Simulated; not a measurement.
Reactions of C$_{2}$H$_{5}$BClF (`CB(Cl)CF`).

Program: an electronic-structure code. Geometries: PBE0-D4/def2-TZVP. ΔE: electronic, gas phase. CCSD(T)/CBS is the MP2 limit (def2-TZVPP, def2-QZVPP) plus CCSD(T) − MP2 in def2-TZVPP, frozen cores. This one scheme is used for every species. Functionals use def2-TZVPP. B3LYP here is the variant with VWN-RPA as its local correlation; programs differ in this. No spin–orbit coupling; open shells (•) take unrestricted orbitals. For Br, Ga, Se outer-core shells are correlated without core-valence functions, which leaves a few kJ/mol of doubt a bond. Scalar relativity is left out up to krypton. Each species was taken in one conformer, which may not be the lowest.

```tsv
reaction	B3LYP-D4 (kJ/mol)	CCSD(T)/CBS(def2) (kJ/mol)
`CB(Cl)CF` → `FCBCl` + `[CH2]` (triplet)	487	495
`CB(Cl)CF` + SiH₄ → `CB([SiH3])CF` + HCl	120	119
`CB(Cl)CF` + H₂ → `FCBCl` + CH₄	-11	-8
`CB(Cl)CF` + `[GaH3]` → `FC[B](Cl)[GaH2]` + CH₄	11	9
`CB(Cl)CF` + `[SiH3]N[SiH3]` → `CB(Cl)N([SiH3])[SiH3]` + `CF`	-107	-110
`CB(Cl)CF` + `CCN` → `CCNCF` + `CBCl`	23	25
`CB(Cl)CF` + H₂Se → `CB(Cl)[SeH]` + `CF`	-65	-71
`CB(Cl)CF` + HBr → `CB(Cl)CBr` + H–F	-35	-50
`CB(Cl)CF` + H–F → `FCF` + `CBCl`	48	59
`CB(Cl)CF` → `C[B]Cl`• + `[CH2]F`•	422	442
```

Largest T1 diagnostic: 0.015, for `[CH2]F`•.

Wall-clock times of runs on species here: MP2/def2-QZVPP single point (11 runs), 8 to 51 s each. They ran on 2 to 4 threads of various Arm Neoverse and Intel Xeon processors (where recorded), plus one NVIDIA H100 GPU for one of the runs. Some shared hosts and GPUs; development build.
